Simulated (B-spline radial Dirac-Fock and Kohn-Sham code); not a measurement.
# Magnetic form factor of the 5f shell of Cf⁺

System: the Cf⁺ ion, [Rn] 5f9 7s1 7p1 (not the ground configuration).

These are calculated numbers from a radial finite-basis atomic code; the model is relativistic Hartree-Fock (Dirac-Fock) wave functions, averaged over the configuration. ⟨j_K⟩ is the integral of the 5f radial density with the spherical Bessel function j_K(4πsr), s = sin θ/λ.

```csv
s (Å⁻¹),⟨j0⟩,⟨j2⟩,⟨j4⟩,⟨j6⟩
0,1.0000,0.0000,0.0000,0.0000
0.07,0.9473,0.0208,0.0002,0.0000
0.09,0.9147,0.0334,0.0006,0.0000
0.11,0.8757,0.0480,0.0012,0.0000
0.14,0.8078,0.0727,0.0029,0.0001
0.18,0.7055,0.1077,0.0070,0.0004
0.22,0.5974,0.1411,0.0135,0.0010
0.27,0.4650,0.1760,0.0246,0.0027
0.34,0.3013,0.2065,0.0440,0.0070
0.42,0.1586,0.2144,0.0674,0.0148
0.52,0.0472,0.1935,0.0914,0.0277
0.65,-0.0141,0.1413,0.1071,0.0452
0.81,-0.0199,0.0755,0.1030,0.0610
1.01,0.0038,0.0211,0.0768,0.0672
1.26,0.0240,-0.0032,0.0394,0.0575
1.56,0.0238,-0.0008,0.0103,0.0360
```

Radial moments of the shell: ⟨r²⟩ = 1.508, ⟨r⁴⟩ = 4.590, ⟨r⁶⟩ = 26.66 in powers of bohr.
